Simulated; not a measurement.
# A basis-limit estimate, worked out

An elementary step of CH$_{7}$FOSi, singlet (CH₆OSi ([CH3][O][SiH3]) + HF → SiH₃F ([F][SiH3]) + CH₄O ([CH3][OH]); bonds formed: Si1–F8, O2–H7; bonds broken: Si1–O2, H7–F8). “Start” is the structure reached by relaxing down from the saddle towards the reactants; PBE0-D4/def2-TZVP structures. The saddle:

Si1  (-0.679, 0.289, 1.096)
O2  (0.683, 0.075, -0.066)
C3  (0.625, -0.784, -1.198)
H4  (-0.299, 0.674, 2.470)
H5  (-1.974, 0.741, 0.538)
H6  (-0.888, -1.201, 1.202)
H7  (0.660, 1.175, -0.132)
F8  (0.028, 2.050, 0.520)
H9  (1.629, -0.879, -1.609)
H10  (0.267, -1.758, -0.866)
H11  (-0.053, -0.383, -1.955)
(Å)

Computed with an electronic-structure code (basis: def2-TZVPP and def2-QZVPP); correlated methods freeze the cores.

Energies in eV:

| quantity | saddle | start |
| --- | --- | --- |
| Hartree–Fock, triple zeta (X = 3) | -13748.91628 | -13750.39231 |
| Hartree–Fock, quadruple zeta (X = 4) | -13749.45260 | -13750.93627 |
| MP2 correlation, X = 3 | -22.77566 | -22.29644 |
| MP2 correlation, X = 4 | -24.58987 | -24.10309 |
| CCSD(T) correlation, X = 3 | -24.50634 | -24.05716 |

Task: Work out the barrier at the basis limit: extrapolate Hartree–Fock as E(X) = E∞ + A exp(−7.88 √X) and the MP2 correlation as E(X) = E∞ + B X^−2.97 (the exponents that Neese and Valeev fitted for def2-TZVPP and QZVPP), then add CCSD(T) − MP2 in triple zeta.

Result: Each step is linear, so take the differences first (saddle − start): Hartree–Fock 1.47603 (X = 3) and 1.48367 (X = 4); MP2 correlation -0.47922 and -0.48678; CCSD(T) correlation -0.44918.
Two points give E∞ = E(4) + w [E(4) − E(3)], with w = 1/(exp(7.88 (2 − √3)) − 1) = 0.1377 for Hartree–Fock and w = 1/((4/3)^2.97 − 1) = 0.7407 for the correlation.
Hartree–Fock: 1.48367 + 0.1377 × 0.00764 = 1.4847 eV.
MP2 correlation: -0.48678 + 0.7407 × (-0.00756) = -0.4924 eV.
CCSD(T) − MP2: -0.44918 − (-0.47922) = 0.0300 eV.
Sum: 1.4847 + (-0.4924) + 0.0300 = 1.0223 eV, or 23.57 kcal/mol. Plain CCSD(T) in triple zeta gives 1.0269 eV, so the larger basis shifts the result by -0.0046 eV.

The T1 diagnostic stays at or below 0.012.

Steps of this kind, hydrogen fluoride cutting a network bond, underlie vapour etching and the fluorination step of atomic layer etching.

Labels in which every atom is bracketed show which atoms are joined, not bond orders.

For scale, one of the runs: CCSD(T)/def2-TZVPP, 233 basis functions (an equivalent command: `dft run in.yaml --threads 4`). The run took 42 s on 4 CPU threads (shared host), with 4.2 GiB of host memory at its peak.
